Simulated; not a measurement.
Reactions of C2H10N2Si (`CN(C)N[SiH3]`).

Program: an electronic-structure code. Geometries: PBE0-D4/def2-TZVP. ΔE: electronic, gas phase. CBS: MP2 limit from def2 TZ/QZ plus the TZ coupled-cluster correction, frozen cores. This one scheme is used for every species, atoms too. For atomizations the MP2-based limit and the directly extrapolated one differ by several kJ/mol either way, and by 10 to 25 for some Ge, Se and Sn compounds, so smaller differences from it don't rank the levels. Functionals use def2-TZVPP. No spin–orbit coupling; open shells (•) take unrestricted orbitals. Spin–orbit coupling would lower the free atoms: a little for C, Si. Elements past krypton have def2 core potentials. Bonds to Ge, Sn are less sure, by a few kJ/mol each and by 10 to 20 or more in all where they break to atoms, as the def2 sets lack core-valence functions. Scalar relativity is left out up to krypton. Each species was taken in one conformer, which may not be the lowest.

```json
{"reaction": "`CN(C)N[SiH3]` → 2 C• + 10 H• + 2 N• + Si•", "ωB97X-V (kJ/mol)": "5214"}
{"reaction": "`CN(C)N[SiH3]` + `[OH][Sn][Cl]` → `[SiH3][O][Sn][Cl]` + `CN(C)N`", "ωB97X-V (kJ/mol)": "-80"}
{"reaction": "`CN(C)N[SiH3]` + `OBOCF` → `FCOBO[SiH3]` + `CN(C)N`", "ωB97X-V (kJ/mol)": "-53"}
{"reaction": "`CN(C)N[SiH3]` → `CN(C)N` + `[SiH2]`", "ωB97X-V (kJ/mol)": "277"}
{"reaction": "`CN(C)N[SiH3]` + `[NH2][Ge][OH]` → `[NH2][Ge][O][SiH3]` + `CN(C)N`", "ωB97X-V (kJ/mol)": "-73"}
{"reaction": "`CN(C)N[SiH3]` + `[SH][AlH][SH]` → `[SiH3][S][AlH][SH]` + `CN(C)N`", "ωB97X-V (kJ/mol)": "-28"}
{"reaction": "`CN(C)N[SiH3]` → `CNC(N)[SiH3]`", "ωB97X-V (kJ/mol)": "-28"}
{"reaction": "`CN(C)N[SiH3]` → `CC(N)[SiH2]N`", "ωB97X-V (kJ/mol)": "-169"}
{"reaction": "`CN(C)N[SiH3]` → `C[SiH](N)CN`", "ωB97X-V (kJ/mol)": "-212"}
{"reaction": "`CN(C)N[SiH3]` + `[OH][GeH]([OH])[OH]` → `[OH][GeH]([OH])[O][SiH3]` + `CN(C)N`", "ωB97X-V (kJ/mol)": "-68"}
```

Q: Give the CCSD(T)/CBS values in the same order. (Estimate.)

A: Computed: 5178, -82, -56, 266, -76, -32, -34, -183, -225, -70 kJ/mol.

Largest T1 diagnostic: 0.017, for `[OH][Sn][Cl]`.

Wall times of runs on species here (3 to 15 atoms): PBE0-D4/def2-TZVPP single point (16 runs), 0.25 to 6 s each on 2 to 4 threads; wB97X-V/def2-TZVPP single point (16 runs), 0.7 to 15 s each on 2 to 4 threads; CCSD(T)/def2-TZVPP single point (16 runs), 0.35 s to 17 min each on 2 to 4 threads, plus one NVIDIA H100 GPU for 2 of the runs; PBE0-D4/def2-TZVP vibrational analysis (11 runs), 0.9 s to 3.4 min each on 2 to 4 threads. They ran on various AMD EPYC and Arm Neoverse processors (where recorded). Some hosts and some GPUs were shared, so the times are rough. The program was a development build.
